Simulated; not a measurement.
Q: These are the eigenvalues of the occupied orbitals of an atom or ion with whole-number occupations (eV). All-electron calculation, scalar-relativistic Kohn-Sham, r2SCAN, spin-unpolarised, spherical densities, finite nucleus; meta-GGA in the generalised Kohn-Sham scheme; Fermi nuclear charge, rms radius of each element as measured or else 0.836 A^(1/3) + 0.57 fm. Program: a radial shooting solver on a logarithmic mesh with Libxc functionals.

orbital  eigenvalue
1s        -101428.4
2s        -18589.53
2p        -15717.04
3s        -4599.155
3p        -3786.377
3d        -3017.076
4s        -1120.855
4p        -853.7742
4d        -562.5049
4f        -246.8981
5s        -225.6208
5p        -146.8753
5d         -59.0821
6s         -29.4084
6p         -12.8159
7s          -2.1189

Which element is it, and in what charge state? The configuration may be excited.

A: Z = 87, francium, charge 0: Fr in [Rn] 7s1. The list shows which subshells hold electrons but not how many an open one holds; the 1s level, -3727.4 hartree, gives Z - s = 86.3 by -(Z - s)^2/2, which with screening and relativity narrows Z to a few neighbours, and the depths of the outer levels then fix element, charge and occupations together.

The run behind this took 0.12 s of wall time on one thread (processor not recorded).
